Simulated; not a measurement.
All-electron atom: the astatine anion At- in [Rn].

Method: scalar-relativistic Kohn-Sham, LDA (Slater exchange, Perdew-Wang correlation), spin-polarised, spherical densities, finite nucleus; Fermi nuclear charge, rms radius 5.5391 fm; Watson sphere of charge +1 and radius 6.05 bohr; computed with a radial shooting solver on a logarithmic mesh with Libxc functionals.

Energy parts (hartree; the electron-nucleus part includes the sphere):
| part | energy |
|---|---|
| total | -22862.3368 |
| kinetic | 26076.2742 |
| electron-nucleus | -57280.4030 |
| Hartree | 8741.1759 |
| exchange-correlation | -399.3840 |

Orbitals (lengths in bohr, moments of r in powers of bohr; r(max) is where P^2 peaks):
orbital  occ.  eigenvalue (hartree)    r(max)
1s          2             -3519.865  0.009311
2s          2             -638.1424   0.05437
2p          6             -543.2014   0.04556
3s          2             -155.6056    0.1534
3p          6             -128.6573    0.1542
3d         10             -102.3152    0.1257
4s          2             -36.52854    0.3436
4p          6             -27.69643    0.3637
4d         10             -17.83881    0.3685
4f         14              -7.04641    0.3270
5s          2              -6.74062    0.7354
5p          6              -4.18196    0.8190
5d         10              -1.34644    0.9655
6s          2              -0.61628     1.713
6p          6              -0.16695     2.210

The highest occupied level is 6p at -4.543 eV. The electron density at the nucleus is 3.79e+06 e/bohr^3 (large components only).

Time and hardware: the run behind this took 0.63 s on one thread (processor not recorded).
